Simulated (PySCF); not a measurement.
Spinor energies of Cf⁶⁸⁺ (californium, charge +68)

Start: [Ar] 3d10 4s2. Calculated with PySCF 2.14 in an even-tempered Gaussian basis (15 s from 14 bohr⁻², ratio 2.8; 14 p from 18 bohr⁻², ratio 2.8; 8 d from 31 bohr⁻², ratio 2.8; 4 f from 69 bohr⁻², ratio 3): generalised Hartree-Fock with the X2C-1e Hamiltonian and a Gaussian nucleus; one run each with spin-orbit coupling (SO) switched off, then screened by Boettger's factors.

```csv
spinor shell,electrons,"ε, spin-free (eV)","ε, screened SO (eV)",weight of nominal j (screened SO),"rms radius, screened SO (bohr)"
1s1/2,2,-140406.4,-140294.7,1.000,0.0138
2s1/2,2,-30682.6,-30649.0,1.000,0.0560
2p1/2,2,-25811.0,-29769.5,1.000,0.0466
2p3/2,4,-25811.0,-24481.1,1.000,0.0569
3s1/2,2,-11044.7,-11035.4,1.000,0.142
3p1/2,2,-9678.2,-10649.8,1.000,0.134
3d3/2,4,-8623.3,-8778.1,1.000,0.131
3d5/2,6,-8623.3,-8518.6,1.000,0.135
4s1/2,2,-5407.1,-5405.1,1.000,0.290
```

(1) Where does 3p3/2 lie, and what is the 3p spin-orbit splitting (screened SO)?

```json
{"quantity": "E (hartree)", "spin-free": "-28665.50070", "screened SO": "-28791.78372"}
{"quantity": "M_J", "spin-free": "0", "screened SO": "0"}
{"quantity": "⟨J²⟩", "spin-free": "0.000", "screened SO": "0.000"}
{"quantity": "⟨L²⟩", "spin-free": "0.000", "screened SO": "0.232"}
{"quantity": "⟨S²⟩", "spin-free": "0.000", "screened SO": "0.232"}
```

Breit and QED terms are absent; they matter most for the inner s and p1/2 levels.

Densities and radii are taken from the X2C orbitals without a picture-change correction, which distorts them close to the nucleus.

Without spin-orbit coupling the j labels of p, d and f shells carry no meaning; the spin-free column gives the mean over the occupied spinors of each nl shell.

## Answers

(1) At -9341.9 eV, 1307.8 eV above 3p1/2.
